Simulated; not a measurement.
Polarisability of the thorium ion Th2+, [Rn] 5f1 6d1, at imaginary frequency. Calculated with a radial shooting solver on a logarithmic mesh with Libxc functionals: scalar-relativistic Kohn-Sham, LDA (Slater exchange, Perdew-Wang correlation), spin-unpolarised, spherical densities, finite nucleus; Fermi nuclear charge, rms radius 5.7848 fm. Response by self-consistent Sternheimer equations with the Hartree and adiabatic LDA kernel, the relativistic mass of each level held fixed and spin-orbit coupling left out.

w (hartree)  alpha1(iw) (bohr^3)
0.00266                    23.50
0.0143                     22.98
0.0360                     22.53
0.0697                     21.35
0.118                      19.29
0.186                      16.76
0.280                      14.22
0.413                      11.73
0.605                      9.222
0.892                      6.698
1.35                       4.365
2.12                       2.508
3.59                       1.235
6.94                      0.4657
17.5                      0.1072

Static values: alpha1 = 42.01 bohr^3 (6.226 angstrom^3; uncoupled 9352). C6 = 181.6, triple-dipole C9 = 2590 atomic units. One-pole (London) frequency 4 C6 / (3 alpha1^2) = 0.137 hartree, against 0.513 for minus the highest occupied eigenvalue.

The run behind this needed 2.5 s of wall time on one thread (processor not recorded).
